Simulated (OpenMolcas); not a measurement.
# Computed levels of At2+

```yaml
Program: OpenMolcas 26.06
Method: CASSCF
Basis: ANO-RCC-VTZP [8s7p5d3f2g]
Scalar_Hamiltonian: DKH2, point nucleus
Active_space: 5 electrons in 8 orbitals (6s 6p 7s 7p)
State_averaging: 2S+1 = 4 odd, 1 root; 2S+1 = 2 odd, 8 roots; 2S+1 = 4 even, 3 roots; 2S+1 = 2 even, 8 roots
Spin-orbit_coupling: RASSI with atomic mean-field integrals over the reference wave functions, term energies averaged over their components
```

Spin-free terms above the lowest, with the occupations of the reference (each correlating shell added to its valence partner):

```csv
Configuration,Term,E (cm⁻¹),Occupations
6s² 6p³,⁴S°,0.0,6s 2.00 6p 3.00
6s² 6p³,²D°,16503,6s 2.00 6p 3.00
6s² 6p³,²P°,24305,6s 1.98 6p 3.02
```

With spin-orbit coupling, above the lowest level:

```tsv
Configuration	Term	J	E (cm⁻¹)	g	Term weight %	Second
6s² 6p³	⁴S°	3/2	0.0	1.649	58	29 ²P°
6s² 6p³	²D°	3/2	20856	1.250	57	33 ⁴S°
6s² 6p³	²D°	5/2	28590	1.200	100	
6s² 6p³	²P°	1/2	36471	0.666	100	
6s² 6p³	²P°	3/2	55891	1.237	61	29 ²D°
```

Spin-orbit coupling puts the lowest level 12030 cm⁻¹ below the lowest spin-free term.

The run also gave levels led by 6s² 6p² 7s, which use shells meant for correlation; these and all levels above them are left out. Spin-orbit splittings of 6p shells tend to come out small when the coupling is added on scalar orbitals. Only configurations of the active space appear. The first state left out of the spin-orbit step lies near 140000 cm-1 above the lowest spin-free state of the reference (among the parities and spins computed), and the list stops at four fifths of that energy or lower.

The term weight is that of the spin-free term in the level, not the purity of its configuration. ° marks odd parity.

Cost: the OpenMolcas run behind this took 33 s of wall time on one thread (processor not recorded).
